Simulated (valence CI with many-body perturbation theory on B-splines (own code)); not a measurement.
## Questions on Rn⁴⁷⁺

Calculated by relativistic CI+MBPT: three valence electrons over a frozen Dirac-Fock core [Kr], a basis of 7 s, 7 p, 8 d, 6 f, 4 g, 1 h functions for each j, with the one-electron correlation potential Σ1, the two-electron term Σ2, the three-electron term Σ3, Breit, model QED; selected CI, second order for the rest, scaled by the run's own slope (own B-spline code, finite nucleus).

No measured spectrum was set against this ion. As an estimate, large intervals hold to a few tenths of a per cent, small ones and those within an open d or f shell to about a per cent. Only levels of the ground parity were solved; by the run's estimate the other parity begins above the list, which can be wrong where configurations are misplaced.

Levels are named by their leading jj configuration (3d3/2^4 stands for four electrons in 3d with j = 3/2), which in mixed levels can hold well under half, so a name can repeat and another be missing.

Rates and lifetimes use the calculated energies. Strong lines usually hold to 10 to 20 %, long lifetimes can be off by a factor of two.

What is the ground level?

(4d3/2^3) J=3/2, composition 43 % 4d3 4F + 40 % 4d3 2D + 12 % 4d3 2P, g = 0.735.

Name the longest-lived excited levels whose lifetime is computed, and their main decay.

(4d3/2^2 4d5/2) J=9/2 at 42.31 eV lives 3820 s, mostly by E2 to (4d3/2^2 4d5/2) J=5/2.

What is the ionisation energy?

2536.1 eV; NIST lists 2535 ± 4 eV (theoretical).

How well does LS coupling describe the low levels?

Among the lowest 19 levels the leading LS term, summed over configurations, holds 57 % on average. For single configurations the figures are 57 % in LS and 99 % in jj coupling. Terms mix most in the J = 3/2 level at 39.87 eV, where the leading one holds 38 %.

Cost: the calculation behind this took 39 s of wall time on one thread of Arm Neoverse V1. The host was shared with other jobs, which can slow a run.
